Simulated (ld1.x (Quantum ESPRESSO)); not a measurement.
**Configuration tests for Pa (PAW)**

```
Element                 : protactinium (Pa)
Generator               : ld1.x (Quantum ESPRESSO) 7.5
Type                    : PAW
Functional              : PBE
Relativity              : fully relativistic
Frozen core             : [Xe] 4f14
Valence charge          : 23
Reference configuration : 5d10 5f2 6s2 6p6 6d1.5 7s1.5 7p0
Partial waves           : 6s (bound): rcut 1.90, rcutus 2.15 bohr; 7s (bound): rcut 1.90, rcutus 2.15 bohr; 6p (bound): rcut 2.40, rcutus 2.55 bohr; 7p (bound, empty): rcut 2.40, rcutus 2.55 bohr; 5d (bound): rcut 1.45, rcutus 1.60 bohr; 6d (bound): rcut 1.45, rcutus 1.60 bohr; 5f (bound): rcut 1.85, rcutus 2.15 bohr; 5f channel at 0.65 Ry: rcut 1.85, rcutus 2.15 bohr
Local potential         : all-electron potential smoothed inside 1.90 bohr (lloc = -1)
Core correction         : Bessel-smoothed model core, default radius (core density twice the valence density)
Augmentation charge     : BESSEL, radius 1.35 bohr
```

Open shells are filled in proportion to 2j + 1 (rel_dist='average').

Energies are relative to the spin-unpolarised reference configuration 5d10 5f2 6s2 6p6 6d1.5 7s1.5 7p0; without spin polarisation the order of configurations can differ from experiment.

```csv
valence configuration,charge,ΔE all-electron (eV),error AE − PS (meV)
5d10 5f2 6s2 6p6 6d1 7s2 7p0,0,-0.913,+0.4
5d10 5f2 6s2 6p6 6d1 7s1 7p0,+1,5.684,+0.2
5d10 5f2 6s2 6p6 6d1 7s0 7p0,+2,17.508,+0.7
5d10 5f2 6s2 6p6 6d2 7s1 7p0,0,0.943,+0.2
5d10 5f2 6s2 6p6 6d0 7s2 7p0,+1,4.470,+5.6
5d10 5f2 6s2 6p6 6d1 7s1.5 7p0,+0.5,1.766,+0.1
5d10 5f2 6s1 6p6 6d1 7s2 7p0,+1,49.419,+12
```

Levels in the configuration 5d10 5f2 6s2 6p6 6d1 7s1 7p0:

```json
{"level": "5d j=3/2", "all-electron (eV)": "-102.969", "pseudo (eV)": "-102.974"}
{"level": "5d j=5/2", "all-electron (eV)": "-95.564", "pseudo (eV)": "-95.570"}
{"level": "5f j=5/2", "all-electron (eV)": "-8.539", "pseudo (eV)": "-8.542"}
{"level": "5f j=7/2", "all-electron (eV)": "-7.832", "pseudo (eV)": "-7.834"}
{"level": "6s j=1/2", "all-electron (eV)": "-51.378", "pseudo (eV)": "-51.376"}
{"level": "6p j=1/2", "all-electron (eV)": "-34.449", "pseudo (eV)": "-34.448"}
{"level": "6p j=3/2", "all-electron (eV)": "-26.283", "pseudo (eV)": "-26.282"}
{"level": "6d j=3/2", "all-electron (eV)": "-8.142", "pseudo (eV)": "-8.141"}
{"level": "6d j=5/2", "all-electron (eV)": "-7.591", "pseudo (eV)": "-7.590"}
{"level": "7s j=1/2", "all-electron (eV)": "-9.123", "pseudo (eV)": "-9.122"}
```

The ghost test of this file was not conclusive.

The run behind this took 4.7 s (wall time) on one thread (processor not recorded).
